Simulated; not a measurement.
Reaction (ligand exchange at the Si–C bond): `C=C(S)[SiH2]Cl` + `O[SiH2]O` → `O[SiH2]O[SiH2]Cl` + `C=CS`

Program: an electronic-structure code. Geometries: PBE0-D4/def2-TZVP. ΔE: electronic, gas phase. CCSD(T)/CBS is the MP2 limit (def2-TZVPP, def2-QZVPP) plus CCSD(T) − MP2 in def2-TZVPP, frozen cores. This one scheme is used for every species. Functionals use def2-TZVPP. Each species was taken in one conformer, which may not be the lowest.

(1) Is it downhill or uphill in electronic energy at CCSD(T)/CBS, and by how much? (An estimate is asked.)

(2) What do these levels give: PBE-D4, PBE0-D4, ωB97X-V, ωB97M-V, r2SCAN, PBE0, HF/def2-TZVPP, SCS-MP2/def2-TZVPP, CCSD/def2-TZVPP, HF/def2-QZVPP, HF/CBS(def2), MP2/CBS(def2)? (Estimate.)

Largest T1 diagnostic among the species: 0.012.

Answers

(1) The program gave: Downhill: ΔE = -1.18 eV.

(2) Computed: PBE-D4 -1.03, PBE0-D4 -1.10, ωB97X-V -1.19, ωB97M-V -1.19, r2SCAN -1.19, PBE0 -1.12, HF/def2-TZVPP -1.45, SCS-MP2/def2-TZVPP -1.20, CCSD/def2-TZVPP -1.22, HF/def2-QZVPP -1.47, HF/CBS(def2) -1.47, MP2/CBS(def2) -1.15 eV.

From PBE to PBE0 (25 % exact exchange), in def2-TZVPP and without D4, ΔE moves by −0.07 eV. In def2-TZVPP, CCSD(T) changes the Hartree–Fock value by +0.27 eV (the triples alone add +0.05 eV) and MP2 changes it by +0.30 eV.

Wall-clock times of runs on species here (7 to 10 atoms): PBE-D4/def2-TZVPP single point (4 runs), 0.7 to 2.9 s each; CCSD(T)/def2-QZVPP single point, 5.6 min. They ran on 4 threads of Arm Neoverse V1 or Intel Xeon Platinum 8488C (where recorded). Some hosts were shared, so the times are rough. The program was a development build.
